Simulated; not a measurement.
Species: Po V. Configuration: [Xe] 4f14 5d9.5 6s2 5f0.5 (fractional occupations, a model configuration). All-electron calculation, Dirac Kohn-Sham, PBEsol, spin-unpolarised, spherical densities, finite nucleus; open shells are shared between the two j in proportion to 2j + 1; Fermi nuclear charge, rms radius 5.5628 fm. Program: a radial shooting solver on a logarithmic mesh with Libxc functionals.

Radial electron density D(r) = 4 pi r^2 rho(r):

r (bohr),D(r) (e/bohr)
0.0009447,13.20
0.00128,20.21
0.001735,30.31
0.002352,44.21
0.003187,62.13
0.004319,83.08
0.005854,104.1
0.007871,119.5
0.01067,124.6
0.01446,118.2
0.01959,110.2
0.02655,117.8
0.03599,143.6
0.04877,158.7
0.0661,140.0
0.08958,126.9
0.1214,147.8
0.1645,133.0
0.223,89.28
0.3022,98.69
0.4096,89.47
0.5551,45.42
0.7523,28.96
1.011,21.45
1.371,10.48
1.858,3.806
2.518,1.005
3.412,0.1786
4.625,0.02727
6.267,0.002303

D(r) has 4 maxima, at r = 0.0103, 0.0480, 0.133, 0.338 bohr, and minima at 0.0206, 0.0847, 0.242 bohr, inside which lie 2.04, 10.97, 30.15 electrons.

Cost: the calculation behind this needed 0.19 s of wall time on one thread of Intel Xeon Platinum 8488C. The host was shared with other jobs, which can slow a run.
